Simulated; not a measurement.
Results of a calculation; reference values are marked as such.
Valence configurations of Rf IV (all share [Rn]). Code: a radial shooting solver on a logarithmic mesh with Libxc functionals. Model: Dirac Kohn-Sham, LDA (Slater exchange, Perdew-Wang correlation), spin-unpolarised, spherical densities, point nucleus; open shells are shared between the two j in proportion to 2j + 1. Energies are relative to 5f14 7s1; eigenvalues in eV.

valence           E (eV)  e(5f5/2)  e(5f7/2)  e(6d3/2)  e(6d5/2)  e(7p1/2)
5f14 7s1           0.000   -47.360   -44.350         -         -         -
5f14 7p1           8.593   -49.068   -46.054         -         -   -23.074
5f13 7s1 7p1      29.308   -56.854   -53.717         -         -   -24.620
5f14 6d1           1.360   -45.372   -42.367   -26.735   -25.282         -
5f13 7s2          20.039   -55.174   -52.040         -         -         -
5f13.5 6d0.5 7s1   9.688   -50.190   -47.121   -29.061   -27.460         -
5f13.5 7s1.5       9.304   -51.229   -48.157         -         -         -
5f13 6d0.5 7s1.5  20.138   -54.098   -50.968   -30.692   -28.966         -
5f13.5 6d1.5      10.723   -48.161   -45.098   -27.661   -26.126         -
5f13 6d1 7s1      20.343   -53.040   -49.913   -29.978   -28.289         -

NIST lists [Rn] 5f14 7s1 as the ground configuration; this level of theory agrees among the configurations tried. The energies are those of spherical spin-averaged densities, not of single terms.

Timing: 10 timed runs behind this needed 0.24 to 0.27 s of wall time each (median 0.26 s), on one thread (processor not recorded).
